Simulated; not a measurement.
`[F][Ga]([F])[SeH]` + `O[SiH]1CN1` → `O[Si]1([SeH])CN1` + `[F][GaH][F]`  (formal exchange of groups at the Se–Ga bond)

Program: an electronic-structure code. Geometries: PBE0-D4/def2-TZVP. ΔE: electronic, gas phase. CCSD(T)/CBS adds triple-zeta CCSD(T) − MP2 to the extrapolated MP2 energy (def2 sets, frozen cores). Functionals use def2-TZVPP. For Ga, Se outer-core shells are correlated without core-valence functions, which leaves a few kJ/mol of doubt a bond. Scalar relativity is left out up to krypton. One conformer a species, not always the lowest.

```csv
species,ωB97M-V energy (Eh)
`[F][Ga]([F])[SeH]`,-4526.62937
`O[SiH]1CN1`,-460.60143
`O[Si]1([SeH])CN1`,-2862.05979
`[F][GaH][F]`,-2125.15862
```

Work out ΔE.

ΔE = (-2862.05979) + (-2125.15862) − (-4526.62937) − (-460.60143) = 0.01239 Eh = +32.5 kJ/mol. CCSD(T)/CBS gives +35.5 kJ/mol.

Largest T1 diagnostic among the species: 0.015.

The D4 term adds −5.8 kJ/mol with B3LYP and −3.2 kJ/mol with PBE0; it sums over pairs of atoms, weighted by their polarisabilities, and B3LYP, whose exchange is more repulsive, gets the larger term. In def2-TZVPP, CCSD(T) changes the Hartree–Fock value by −9.6 kJ/mol (the triples alone add −1.5 kJ/mol) and MP2 changes it by −12.2 kJ/mol.

B3LYP here is the variant with VWN-RPA as its local correlation; programs differ in this.

Wall times of runs on species here (4 to 10 atoms): PBE0-D4/def2-TZVPP single point (4 runs), 0.65 to 4.2 s each; PBE0-D4/def2-TZVP vibrational analysis (3 runs), 9 s to 2.5 min each. They ran on 2 to 4 threads of various AMD EPYC and Arm Neoverse processors. The hosts were shared, so the times are rough. The program was a development build.
